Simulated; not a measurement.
Kinetic energies: the exact non-interacting value of the Kohn-Sham orbitals and orbital-free approximations, as 100 (|E| - |E exact|)/|E exact|, negative where the magnitude is too small. Species: Tc [Kr] 4d5 5s2; B3+ [He]. All-electron calculation, non-relativistic Kohn-Sham, exchange-only PBE, spin-polarised, spherical densities, point nucleus. Program: a radial shooting solver on a logarithmic mesh with Libxc functionals. Every spin shell is full or empty, so the densities are truly spherical. Functionals are evaluated on that one density, not self-consistently.

| functional | Tc | B3+ |
|---|---|---|
| exact (hartree) | 4204.26 | 21.9356 |
| Thomas-Fermi | -5.53 | -9.18 |
| TF + vW/9 | -0.68 | +1.93 |
| TF + vW/5 | +3.21 | +10.82 |
| LC94 | +0.08 | +1.49 |
| APBEK | +0.14 | +1.37 |
| Perdew 92 | -0.67 | +1.95 |
| Pearson | -0.96 | -3.04 |
| LKT | +20.36 | +61.46 |

Run times: of two timed runs behind this, the shorter took 0.04 s of wall time and the longer 0.16 s, on one thread (processor not recorded).
